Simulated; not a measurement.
Ideal-gas functions of H4OS2Si (`O[SiH2]SS`) at 800 K and 1 bar, from a frequency run at PBE0-D4/def2-TZVP.

Molar mass 112.25 g/mol, point group C1 (symmetry number 1), electronic degeneracy 1, moments of inertia 91.321, 222.905, 282.805 u Å². Harmonic wavenumbers (cm⁻¹, unscaled): 79, 142, 235, 257, 344, 486, 526, 591, 727, 850, 880, 892, 912, 953, 2223, 2257, 2669, 3898.

Use S(trans) = R[1.5 ln M + 2.5 ln T − 1.1517]; rotational temperatures θ = 24.2544 K / I; S(rot) = R[ln(√π/σ · √(T³/θAθBθC)) + 1.5]; for each mode x = 1.438777 ν̃/T, S = R[x/(eˣ − 1) − ln(1 − e⁻ˣ)] and H = RT x/(eˣ − 1); 1 cm⁻¹ = 0.0119627 kJ/mol; R = 8.31446 J/(mol·K).

By hand: the entropy, in J/(mol·K).

Translation 188.2. Rotation: θ = 0.2656, 0.1088, 0.0858 K, giving 125.5. Vibration, mode by mode: 24.55, 19.69, 15.54, 14.80, 12.44, 9.69, 9.08, 8.19, 6.65, 5.55, 5.31, 5.22, 5.07, 4.78, 0.78, 0.74, 0.40, 0.06, in all 148.5. Electronic 0.0. Sum 462.2 J/(mol·K).

By hand: H − E and G − E in kJ/mol, counted from the electronic energy.

Zero-point energy ½ × 18921 × 0.0119627 = 113.2; thermal vibration 57.2; translation, rotation and pV give 4 RT = 26.6. H − E = 197.0 kJ/mol, and G − E = 197.0 − 800 × 462.2/1000 = -172.8 kJ/mol.

Vibration gives 32 % of the entropy, 44.2 J/(mol·K) of it from the modes under 150 cm⁻¹: soft modes count most, and the harmonic formula is weakest for them. The sum counts one conformer and one mirror image; others add a mixing term.

Wall times of runs on this molecule (8 atoms): PBE0-D4/def2-TZVP relaxation, 51 s; PBE0-D4/def2-TZVP vibrational analysis, 2.2 min. They ran on 4 threads (processor not recorded). The program was a development build.
